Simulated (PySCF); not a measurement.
From a computed spectrum to the compound

A species of 7 atoms with charge 2 has these harmonic modes (PBE0, small Gaussian bases with core potentials, PySCF 2.14.0):

```json
{"cm⁻¹": "62", "km/mol": "0.1", "symmetry": "a1"}
{"cm⁻¹": "90", "km/mol": "7.7", "symmetry": "b1"}
{"cm⁻¹": "98", "km/mol": "4.5", "symmetry": "b2"}
{"cm⁻¹": "143", "km/mol": "0.0", "symmetry": "a2"}
{"cm⁻¹": "228", "km/mol": "40.3", "symmetry": "a1"}
{"cm⁻¹": "268", "km/mol": "18.9", "symmetry": "b2"}
{"cm⁻¹": "443", "km/mol": "0.0", "symmetry": "a2"}
{"cm⁻¹": "455", "km/mol": "5.1", "symmetry": "b1"}
{"cm⁻¹": "502", "km/mol": "18.1", "symmetry": "a1"}
{"cm⁻¹": "687", "km/mol": "36.4", "symmetry": "b2"}
{"cm⁻¹": "749", "km/mol": "77.3", "symmetry": "a1"}
{"cm⁻¹": "1001", "km/mol": "125.3", "symmetry": "b2"}
{"cm⁻¹": "1171", "km/mol": "0.0", "symmetry": "a1"}
{"cm⁻¹": "1844", "km/mol": "1201.7", "symmetry": "b2"}
{"cm⁻¹": "1935", "km/mol": "567.0", "symmetry": "a1"}
```

Task: Which species is it, and in which structure?

Result: [Pb(NCS)2]2+ (singlet):
```xyz
7

Pb    0.0000    0.0000   -1.3050
N     0.6995    0.0000    0.9677
C     1.4846    0.0000    1.9582
S     2.5098    0.0000    3.0858
N    -0.6995    0.0000    0.9677
C    -1.4846    0.0000    1.9582
S    -2.5098    0.0000    3.0858
```
Ideal gas at 298.15 K and 1 bar: S = 395.8 J/(mol K), Cp = 106.6 J/(mol K), H − H(0 K) = 22.9 kJ/mol (rigid rotor, harmonic modes, spin degeneracy alone). On relaxing from the template, bonds within or between ligands changed, so the formula names the start rather than the bonding at the end.
 The answer isn't unique; the calculation gave this one.

Cost: the PySCF run behind this (7 atoms in its input) took 86 s on 2 threads of Arm Neoverse V1. The host was shared with other jobs, which can slow a run.
